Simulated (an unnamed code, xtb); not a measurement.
One start relaxed at several levels (xtb for GFN2-xTB, else the unnamed code in def2-SVP; the unnamed code runs restricted): SiH(NMe2)3 (intended: SMILES CN(C)[SiH](N(C)C)N(C)C), torsions set: N2-Si1-N5-C6 = 120 deg, N2-Si1-N8-C9 = 0 deg.

```xyz
29

Si    -0.2114    -0.6445     0.0095
N     -1.0687     0.3921     1.0905
C     -2.3034     1.0276     0.7128
C     -0.9364     0.2721     2.5217
N     -0.3804    -0.0798    -1.6133
C      0.7148     0.3138    -2.4568
C     -1.6269    -0.1725    -2.3296
N      1.3988    -0.6659     0.6247
C      1.8097     0.0658     1.7947
C      2.5121    -0.9932    -0.2248
H     -0.6490    -2.0467    -0.0288
H     -2.3469     2.0422     1.1239
H     -3.1746     0.4745     1.0868
H     -2.3702     1.0837    -0.3690
H     -1.7742    -0.2881     2.9542
H     -0.0133    -0.2468     2.7565
H     -0.9193     1.2649     2.9838
H      0.8898    -0.4163    -3.2583
H      0.5045     1.2821    -2.9259
H      1.6209     0.4024    -1.8647
H     -1.9084     0.8058    -2.7382
H     -2.4105    -0.5120    -1.6600
H     -1.5549    -0.8775    -3.1679
H      2.5044    -0.5361     2.3923
H      0.9424     0.3056     2.4030
H      2.3226     0.9993     1.5257
H      3.0236    -0.0930    -0.5895
H      3.2411    -1.5961     0.3279
H      2.1644    -1.5627    -1.0815
```
Charge 0, spin multiplicity 1.

PBE started from a stationary point reached with GFN2-xTB; PBE0 started from a stationary point reached with GFN2-xTB. Bonds are judged by distance (1.2 times the sum of covalent radii, 1.32 for bridging hydrogen, 1.5 where pieces are held stiffly; atoms across a flat four-ring of two O, N, S or halogen bridges, and doubly bridged s-block atoms, are not joined).

```csv
level,first stationary point,lowering from it (kcal/mol),final structure,point group,C–N bonds (Å),N–Si bonds (Å),C–H bonds (Å),lowest mode (cm⁻¹),"rough cost (core-s, shared machine)"
GFN2-xTB,minimum,0.0,same bonds,C3,1.438 to 1.439,1.721,1.085 to 1.099,45,-
PBE,minimum,0.0,same bonds,C3,1.447 to 1.449,1.751,1.108 to 1.119,26,2000 (from a pre-relaxed start)
PBE0,minimum,0.0,same bonds,C3,1.438 to 1.439,1.736,1.100 to 1.110,25,5000 (from a pre-relaxed start)
```

PBE: Another start of this set ends 0.36 kcal/mol lower at this level (same bonds; that end against this one: sorted bond angles differing by up to 10°; C–N–Si–N torsions 35/54/65/66° against 21/22/74/75°; Cs).
PBE0: Another start of this set ends 0.26 kcal/mol lower at this level (same bonds; that end against this one: sorted bond angles differing by up to 10°; C–N–Si–N torsions 35/53/66/67° against 21/74°; Cs).
